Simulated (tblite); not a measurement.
C8H11Ga.
Numbering: `[CH3:1][CH2:2][C:3]#[C:4][Ga:5]1[CH2:6][CH:7]=[CH:8][CH2:9]1` (hydrogens: H10, H11, H12 on C1; H13, H14 on C2; H15, H16 on C6; H17 on C7; H18 on C8; H19, H20 on C9)

Computed with GFN2-xTB (tblite), gas phase: L-BFGS steps from a force-field or distance-geometry start until the largest atomic force falls under 0.01 eV/Å.

Step 35: E = -647.5093 eV
```
atom  x, y, z in Å  |  force x, y, z in eV/Å
C1      3.7876   -0.0809    1.4850    0.001  -0.003   0.003
C2      2.3972    0.3289    1.9733    0.013   0.003  -0.006
C3      1.3549   -0.1707    1.0895    0.005   0.030   0.040
C4      0.4535   -0.5731    0.3833    0.008   0.015  -0.007
Ga5    -0.7251   -1.0770   -1.1670    0.006  -0.008  -0.039
C6     -1.3872    0.5536   -2.5144   -0.017   0.001   0.018
C7     -2.2227    1.0224   -1.4622    0.000   0.007   0.015
C8     -2.9774    0.1399   -0.7310    0.001  -0.016   0.004
C9     -2.9264   -1.2526   -1.0190    0.002  -0.002   0.007
H10     3.8870   -1.1642    1.4848   -0.004  -0.003  -0.016
H11     4.5518    0.3385    2.1365    0.003  -0.005   0.001
H12     3.9557    0.2815    0.4727   -0.003  -0.010   0.004
H13     2.3295    1.4214    2.0061   -0.013  -0.012   0.026
H14     2.2325   -0.0553    2.9855   -0.019   0.009  -0.027
H15    -0.7220    1.2907   -2.9538   -0.022  -0.013  -0.009
H16    -1.8678   -0.0676   -3.2729    0.013  -0.002   0.000
H17    -2.1161    2.0414   -1.1127    0.014   0.010  -0.002
H18    -3.4570    0.4733    0.1814    0.023   0.013  -0.020
H19    -3.4470   -1.8995   -0.3198   -0.006  -0.008  -0.020
H20    -3.1063   -1.5399   -2.0579   -0.003  -0.006   0.028
```

Step 36: E = -647.5096 eV
```
atom  x, y, z in Å  |  force x, y, z in eV/Å
C1      3.7869   -0.0811    1.4851   -0.002  -0.004   0.004
C2      2.3977    0.3295    1.9752   -0.002   0.003  -0.005
C3      1.3548   -0.1684    1.0911   -0.017   0.016   0.009
C4      0.4560   -0.5691    0.3801    0.024   0.022   0.012
Ga5    -0.7243   -1.0780   -1.1684    0.011  -0.003  -0.032
C6     -1.3892    0.5526   -2.5152   -0.012  -0.002   0.005
C7     -2.2228    1.0221   -1.4618    0.010   0.009   0.001
C8     -2.9759    0.1394   -0.7290   -0.004  -0.012   0.003
C9     -2.9262   -1.2523   -1.0188    0.002  -0.004   0.005
H10     3.8847   -1.1644    1.4840   -0.003  -0.011  -0.022
H11     4.5528    0.3357    2.1360    0.006   0.003   0.005
H12     3.9532    0.2827    0.4732    0.003  -0.012   0.000
H13     2.3303    1.4219    2.0083   -0.011  -0.010   0.032
H14     2.2320   -0.0561    2.9866   -0.014   0.013  -0.023
H15    -0.7223    1.2883   -2.9553   -0.037  -0.017  -0.006
H16    -1.8705   -0.0694   -3.2736    0.020   0.011   0.014
H17    -2.1164    2.0420   -1.1147    0.016   0.004   0.004
H18    -3.4534    0.4722    0.1847    0.021   0.015  -0.020
H19    -3.4479   -1.9002   -0.3215   -0.005  -0.009  -0.018
H20    -3.1047   -1.5366   -2.0587   -0.006  -0.011   0.031
```

Step 37: E = -647.5099 eV
```
atom  x, y, z in Å  |  force x, y, z in eV/Å
C1      3.7863   -0.0815    1.4854   -0.004  -0.006   0.004
C2      2.3981    0.3300    1.9768   -0.015   0.004  -0.001
C3      1.3542   -0.1660    1.0932   -0.034   0.001  -0.026
C4      0.4581   -0.5649    0.3776    0.031   0.025   0.022
Ga5    -0.7229   -1.0789   -1.1705    0.018   0.002  -0.019
C6     -1.3916    0.5519   -2.5160   -0.004  -0.005  -0.010
C7     -2.2228    1.0220   -1.4614    0.017   0.008  -0.012
C8     -2.9743    0.1388   -0.7272   -0.005  -0.004   0.002
C9     -2.9260   -1.2520   -1.0184    0.004  -0.006   0.003
H10     3.8826   -1.1647    1.4826   -0.003  -0.017  -0.024
H11     4.5538    0.3329    2.1356    0.006   0.008   0.008
H12     3.9511    0.2837    0.4739    0.009  -0.012  -0.005
H13     2.3307    1.4221    2.0108   -0.005  -0.001   0.034
H14     2.2311   -0.0566    2.9873   -0.007   0.011  -0.010
H15    -0.7240    1.2863   -2.9577   -0.044  -0.016  -0.004
H16    -1.8725   -0.0718   -3.2737    0.021   0.020   0.024
H17    -2.1162    2.0428   -1.1164    0.016  -0.004   0.010
H18    -3.4489    0.4714    0.1877    0.014   0.016  -0.012
H19    -3.4490   -1.9011   -0.3235   -0.004  -0.011  -0.011
H20    -3.1027   -1.5341   -2.0590   -0.009  -0.016   0.024
```

Step 38: E = -647.5103 eV
```
atom  x, y, z in Å  |  force x, y, z in eV/Å
C1      3.7856   -0.0820    1.4858   -0.004  -0.006   0.000
C2      2.3983    0.3303    1.9783   -0.022   0.006   0.006
C3      1.3530   -0.1636    1.0958   -0.036  -0.007  -0.052
C4      0.4590   -0.5603    0.3764    0.023   0.021   0.019
Ga5    -0.7202   -1.0797   -1.1731    0.023   0.005  -0.003
C6     -1.3945    0.5520   -2.5173    0.005  -0.006  -0.020
C7     -2.2227    1.0224   -1.4613    0.019   0.002  -0.020
C8     -2.9723    0.1383   -0.7257   -0.004   0.007   0.001
C9     -2.9257   -1.2516   -1.0179    0.005  -0.006   0.002
H10     3.8804   -1.1654    1.4803   -0.003  -0.018  -0.021
H11     4.5547    0.3298    2.1358    0.001   0.008   0.008
H12     3.9492    0.2849    0.4748    0.014  -0.010  -0.009
H13     2.3307    1.4220    2.0135    0.001   0.013   0.034
H14     2.2301   -0.0567    2.9878   -0.001   0.003   0.011
H15    -0.7282    1.2853   -2.9620   -0.039  -0.008  -0.004
H16    -1.8740   -0.0754   -3.2727    0.012   0.022   0.025
H17    -2.1151    2.0436   -1.1174    0.015  -0.014   0.014
H18    -3.4430    0.4708    0.1908    0.004   0.017  -0.001
H19    -3.4503   -1.9017   -0.3257   -0.002  -0.012   0.000
H20    -3.1001   -1.5323   -2.0588   -0.012  -0.019   0.010
```

Problem. Estimate the geometry and energy of step 39. (The exact step hangs on the optimiser's Hessian estimate; all steps are aligned on step 38, rigid shifts and turns removed.)

Solution. E = -647.5107 eV, largest force 0.059 eV/Å
```
atom  x, y, z in Å  |  force x, y, z in eV/Å
C1      3.7849   -0.0828    1.4862   -0.005  -0.006  -0.005
C2      2.3980    0.3304    1.9794   -0.019   0.007   0.012
C3      1.3515   -0.1620    1.0980   -0.018  -0.003  -0.056
C4      0.4581   -0.5559    0.3766    0.004   0.012   0.006
Ga5    -0.7163   -1.0804   -1.1757    0.022   0.006   0.009
C6     -1.3976    0.5527   -2.5190    0.011  -0.004  -0.020
C7     -2.2222    1.0231   -1.4618    0.015  -0.007  -0.017
C8     -2.9703    0.1378   -0.7246    0.000   0.012   0.000
C9     -2.9254   -1.2509   -1.0176    0.005  -0.004   0.002
H10     3.8784   -1.1664    1.4771   -0.005  -0.012  -0.015
H11     4.5555    0.3268    2.1365   -0.009   0.003   0.004
H12     3.9480    0.2860    0.4759    0.017  -0.007  -0.010
H13     2.3306    1.4219    2.0161    0.007   0.023   0.030
H14     2.2293   -0.0564    2.9884    0.002  -0.006   0.028
H15    -0.7345    1.2855   -2.9679   -0.022   0.004  -0.009
H16    -1.8749   -0.0797   -3.2707   -0.004   0.017   0.015
H17    -2.1133    2.0442   -1.1176    0.014  -0.022   0.013
H18    -3.4364    0.4704    0.1938   -0.004   0.016   0.007
H19    -3.4514   -1.9020   -0.3275    0.003  -0.011   0.009
H20    -3.0970   -1.5316   -2.0584   -0.015  -0.018  -0.002
```

The energy changes by -0.0004 eV. The first-order estimate −F·Δx gives -0.0005 eV and the mean of the old and new forces, exact on a quadratic surface, -0.0003 eV. The step makes an angle of 77° with the force vector and moves no atom by more than 0.009 Å.

The cost below is that of the whole relaxation. Hardware: one thread of an Arm Neoverse V1, no GPU (shared host). Cost: 1.1 s of wall time.
